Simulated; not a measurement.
Calculated with an electronic-structure code (gas phase, PBE0-D4/def2-TZVP geometries, no zero-point term in ΔE). CCSD(T)/CBS is the MP2 limit (def2-TZVPP, def2-QZVPP) plus CCSD(T) − MP2 in def2-TZVPP, frozen cores. This one scheme is used for every species. Functionals use def2-TZVPP. Each species was taken in one conformer, which may not be the lowest. Close contacts that the SMILES don't draw, and that count in the energies: S···B 2.15 Å in `CBCS`.

`CBCC#CC` + H₂S → `CBCS` + `C#CC`  (substitution at a C–C bond)

```
             level  ΔE (kJ/mol)
               PBE         11.7
CCSD(T)/def2-TZVPP         13.3
```

Problem. What does CCSD(T)/CBS give? (Estimate.)

Solution. The program gave: +11.6 kJ/mol. The listed levels differ from it by 0.1, 1.7 kJ/mol.

Largest T1 diagnostic among the species: 0.011.

In def2-TZVPP, CCSD(T) changes the Hartree–Fock value by −17.6 kJ/mol (the triples alone add −3.4 kJ/mol) and MP2 changes it by −17.6 kJ/mol.

CCSD(T)/CBS has its own doubt, a few kJ/mol and more with outer-core shells, so smaller differences from it don't rank the levels.

Wall times of runs on species here (3 to 15 atoms): PBE0-D4/def2-TZVPP single point (4 runs), 0.25 to 6.5 s each; CCSD(T)/def2-TZVPP single point (4 runs), 0.3 s to 9.5 min each. They ran on 2 to 4 threads of Arm Neoverse V1 or Intel Xeon Platinum 8488C (where recorded). Some hosts were shared, so the times are rough. The program was a development build.
